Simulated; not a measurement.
Reactions of C2H5ClZn (`[CH3][Zn][CH2]Cl`).

Calculated with an electronic-structure code (gas phase, PBE0-D4/def2-TZVP geometries, no zero-point term in ΔE). CCSD(T)/CBS adds triple-zeta CCSD(T) − MP2 to the extrapolated MP2 energy (def2 sets, frozen cores). This one scheme is used for every species. DFT in def2-TZVPP. Scalar relativity is left out up to krypton. One conformer a species, not always the lowest. Close contacts that the SMILES don't draw, and that count in the energies: Cl···Zn 2.90 Å in `[CH3][Zn][S][Si](Cl)(Cl)Cl`.

```json
{"reaction": "`[CH3][Zn][CH2]Cl` + `N=C[SiH2]N` → `[CH3][Zn][CH]=N` + `N[SiH2]CCl`", "r2SCAN-D4 (kcal/mol)": "0.0"}
{"reaction": "`[CH3][Zn][CH2]Cl` + H₂ → `Cl[CH2][ZnH]` + CH₄", "r2SCAN-D4 (kcal/mol)": "-9.1"}
{"reaction": "`[CH3][Zn][CH2]Cl` + `O=CCCl` → `[CH3][Zn][CH2]C=O` + `ClCCl`", "r2SCAN-D4 (kcal/mol)": "-7.0"}
{"reaction": "`[CH3][Zn][CH2]Cl` + H–F → `[CH3][Zn][CH2]F` + HCl", "r2SCAN-D4 (kcal/mol)": "9.3"}
{"reaction": "`[CH3][Zn][CH2]Cl` + `C=CF` → `C=C(F)CCl` + `[CH3][ZnH]`", "r2SCAN-D4 (kcal/mol)": "0.8"}
{"reaction": "`[CH3][Zn][CH2]Cl` + `S[Si](Cl)(Cl)Cl` → `[CH3][Zn][S][Si](Cl)(Cl)Cl` + `CCl`", "r2SCAN-D4 (kcal/mol)": "-35.7"}
```

Task: Give the CCSD(T)/CBS values in the same order. (Best estimate.)

Result: The calculation gave: 0.4, -8.2, -5.2, 12.2, 2.5, -36.2 kcal/mol.

Largest T1 diagnostic: 0.015, for `[CH3][Zn][CH2]C=O`.

Wall-clock times of runs on species here: PBE0-D4/def2-TZVP vibrational analysis (15 runs), 0.15 s to 6.2 min each. They ran on 2 to 4 threads of various AMD EPYC, Arm Neoverse and Intel Xeon processors (where recorded), plus one NVIDIA H100 GPU for one of the runs. Some shared hosts and GPUs; development build.
